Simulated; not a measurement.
**What each rung costs, and what it gives**

Saddle point of CH10AsNSi, closed shell (CH₇NSi ([CH3][SiH2][NH2]) + AsH₃ → SiAsNH₆ ([NH2][SiH2][AsH2]) + CH₄; bonds formed: Si1–As7, C2–H6; bonds broken: Si1–C2, H6–As7), PBE0-D4/def2-TZVP structure:

```xyz
14
angstrom
Si -0.0678 0.3122 -0.6592
C 0.1482 -1.2973 0.6662
H 1.3940 0.5997 -0.6228
H -1.5400 0.3631 -0.4348
N -0.1566 0.0678 -2.3522
H 0.0635 0.0290 1.0344
As -0.0712 1.9746 1.3783
H 1.1042 -1.4627 1.1647
H 0.1381 -1.9401 -0.2254
H -0.6927 -1.6073 1.2881
H -1.0230 -0.0651 -2.8487
H 0.6497 0.0686 -2.9557
H 1.1387 1.5684 2.2122
H -1.0852 1.3894 2.3549
```

Barriers are electronic and count from the start structure reached by relaxing down the imaginary mode.

Program: an electronic-structure code. Basis: as named in each row. Cores are frozen in the correlated methods. Filled d shells of the heavier atoms are correlated. The def2 sets are not built for correlating such inner shells, so the correlated values are less sure here. B3LYP uses VWN-RPA correlation. Extrapolation: Hartree–Fock as exp(−7.88 √X), correlation as X^−2.97.

Times are rough, for one single point on 8 threads of a shared host (Arm Neoverse V1).

The estimate by CCSD(T) at an estimated basis limit (MP2 extrapolated from triple and quadruple zeta, plus CCSD(T) − MP2 in triple zeta) is 253.5 kJ/mol.

```json
{"method": "HF", "basis": "STO-3G", "time (s)": "under 1", "barrier (kJ/mol)": "583.1", "method less estimate": "329.7"}
{"method": "PBE-D4", "basis": "STO-3G", "time (s)": "under 1", "barrier (kJ/mol)": "357.6", "method less estimate": "104.1"}
{"method": "SPW92", "basis": "def2-SVP", "time (s)": "under 1", "barrier (kJ/mol)": "172.0", "method less estimate": "-81.4"}
{"method": "B3LYP-D4", "basis": "6-31G", "time (s)": "under 1", "barrier (kJ/mol)": "272.2", "method less estimate": "18.8"}
{"method": "PBE-D4", "basis": "def2-SVP", "time (s)": "under 1", "barrier (kJ/mol)": "205.2", "method less estimate": "-48.2"}
{"method": "PBE0-D4", "basis": "def2-SVP", "time (s)": "1", "barrier (kJ/mol)": "229.8", "method less estimate": "-23.7"}
{"method": "SPW92", "basis": "def2-TZVPP", "time (s)": "1", "barrier (kJ/mol)": "170.2", "method less estimate": "-83.3"}
{"method": "PBE-D4", "basis": "def2-TZVPP", "time (s)": "2", "barrier (kJ/mol)": "201.7", "method less estimate": "-51.8"}
{"method": "BLYP-D4", "basis": "def2-TZVPP", "time (s)": "2", "barrier (kJ/mol)": "234.0", "method less estimate": "-19.5"}
{"method": "BHLYP-D4", "basis": "def2-TZVPP", "time (s)": "4", "barrier (kJ/mol)": "279.6", "method less estimate": "26.1"}
{"method": "r2SCAN-D4", "basis": "def2-TZVPP", "time (s)": "4", "barrier (kJ/mol)": "221.8", "method less estimate": "-31.6"}
{"method": "B3LYP-D4", "basis": "def2-TZVPP", "time (s)": "4", "barrier (kJ/mol)": "250.9", "method less estimate": "-2.6"}
{"method": "wB97M-V", "basis": "def2-SVP", "time (s)": "4", "barrier (kJ/mol)": "256.6", "method less estimate": "3.2"}
{"method": "PBE0-D4", "basis": "def2-TZVPP", "time (s)": "6", "barrier (kJ/mol)": "224.8", "method less estimate": "-28.7"}
{"method": "CAM-B3LYP-D4", "basis": "def2-TZVPP", "time (s)": "6", "barrier (kJ/mol)": "266.6", "method less estimate": "13.1"}
{"method": "r2SCAN0-D4", "basis": "def2-TZVPP", "time (s)": "6", "barrier (kJ/mol)": "237.0", "method less estimate": "-16.5"}
{"method": "B97M-V", "basis": "def2-TZVPP", "time (s)": "8", "barrier (kJ/mol)": "244.9", "method less estimate": "-8.6"}
{"method": "CCSD(T)", "basis": "def2-SVP", "time (s)": "8", "barrier (kJ/mol)": "283.4", "method less estimate": "29.9"}
{"method": "B2PLYP", "basis": "def2-TZVPP", "time (s)": "10", "barrier (kJ/mol)": "259.4", "method less estimate": "6.0"}
{"method": "PBE-QIDH", "basis": "def2-TZVPP", "time (s)": "10", "barrier (kJ/mol)": "243.8", "method less estimate": "-9.7"}
{"method": "wB97X-V", "basis": "def2-TZVPP", "time (s)": "10", "barrier (kJ/mol)": "262.4", "method less estimate": "8.9"}
{"method": "RPA on PBE", "basis": "def2-TZVPP", "time (s)": "11", "barrier (kJ/mol)": "262.9", "method less estimate": "9.4"}
{"method": "wB97M-V", "basis": "def2-TZVPP", "time (s)": "12", "barrier (kJ/mol)": "253.6", "method less estimate": "0.2"}
{"method": "MP2", "basis": "def2-QZVPP", "time (s)": "38", "barrier (kJ/mol)": "241.6", "method less estimate": "-11.9"}
{"method": "CCSD(T)", "basis": "def2-TZVPP", "time (s)": "260", "barrier (kJ/mol)": "259.6", "method less estimate": "6.2"}
```

All methods are single points on the PBE0-D4 structures.

The T1 diagnostic stays at or below 0.012.

Labels in which every atom is bracketed show which atoms are joined, not bond orders.
